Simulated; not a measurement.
Reaction (redistribution): `[F][Ta]([F])([F])([F])[F]` + `[OH][Zn][CH2]Cl` → `[OH][Ta]([F])([F])([F])[F]` + `[F][Zn][CH2]Cl`

Program: an electronic-structure code. Geometries: PBE0-D4/def2-TZVP. ΔE: electronic, gas phase. CCSD(T)/CBS adds triple-zeta CCSD(T) − MP2 to the extrapolated MP2 energy (def2 sets, frozen cores). DFT in def2-TZVPP. B3LYP here is the variant with VWN-RPA as its local correlation; programs differ in this. Elements past krypton have def2 core potentials. For Ta outer-core shells are correlated without core-valence functions, which leaves a few kJ/mol of doubt a bond. Scalar relativity is left out up to krypton. Each species was taken in one conformer, which may not be the lowest.

`[F][Ta]([F])([F])([F])[F]`:

```xyz
6

F    -0.471    1.675    0.701
Ta    0.000    0.000    0.000
F    -0.617   -0.816    1.537
F    -1.144    0.273   -1.423
F     0.471   -1.675   -0.700
F     1.761    0.543   -0.115
```

`[OH][Zn][CH2]Cl`:

```xyz
7

O    -1.524    1.754   -0.975
Zn   -0.542    0.491   -0.211
C     0.469   -0.891    0.683
Cl    2.109   -0.943   -0.054
H    -1.156    2.174   -1.754
H     0.606   -0.702    1.747
H     0.037   -1.884    0.563
```

`[OH][Ta]([F])([F])([F])[F]`:

```xyz
7

O    -0.394    0.502   -1.351
Ta    0.097   -0.130    0.338
F     1.228    1.318    0.614
F     0.767   -1.707   -0.377
F    -1.659   -0.065    0.941
F     0.596   -0.759    2.043
H    -0.635    0.841   -2.209
```

`[F][Zn][CH2]Cl`:

```xyz
6

F     1.992   -1.192    1.863
Zn    0.884   -0.446    0.736
C    -0.357    0.362   -0.496
Cl   -1.988   -0.322   -0.206
H    -0.101    0.158   -1.535
H    -0.430    1.440   -0.363
```

Task: Is it downhill or uphill in electronic energy at CCSD(T)/CBS, and by how much? (An estimate is asked.)

Result: Computed: Downhill: ΔE = -4.2 kJ/mol.

Task: What do these levels give: r2SCANh-D4, PBE0, B3LYP, r2SCANh, r2SCAN0, CCSD/def2-TZVPP? (Best estimate.)

Result: the program gave: r2SCANh-D4 -0.3, PBE0 -1.9, B3LYP -2.6, r2SCANh -0.3, r2SCAN0 -2.6, CCSD/def2-TZVPP -2.0 kJ/mol.

Largest T1 diagnostic among the species: 0.018.

From PBE to PBE0 (25 % exact exchange), in def2-TZVPP and without D4, ΔE moves by −3.9 kJ/mol. In def2-TZVPP, CCSD(T) changes the Hartree–Fock value by +9.8 kJ/mol (the triples alone add +1.8 kJ/mol) and MP2 changes it by +11.1 kJ/mol. Leaving LDA and LC-ωPBE aside and taking each functional with its dispersion term where it has one, the values, not all of them listed here, spread over 10.0 kJ/mol, from BHLYP-D4 to revPBE-D4.

Wall-clock times of runs on species here (6 to 7 atoms): revPBE-D4/def2-TZVPP single point (4 runs), 1.1 to 2.8 s each on 2 to 4 threads; LC-wPBE/def2-TZVPP single point (4 runs), 1.6 to 3.8 s each on 2 to 4 threads; PBE0-D4/def2-TZVPP single point (4 runs), 1.5 to 4.4 s each on 2 to 4 threads; r2SCANh-D4/def2-TZVPP single point (4 runs), 2.4 to 8.5 s each on 2 to 4 threads; PBE0-D4/def2-TZVP relaxation (4 runs), 11 s to 4.5 min each on 2 to 4 threads; CCSD(T)/def2-TZVPP single point (2 runs), 1.9 to 3.9 min each on 4 threads. They ran on various Arm Neoverse and Intel Xeon processors. The hosts were shared, and the program was a development build.
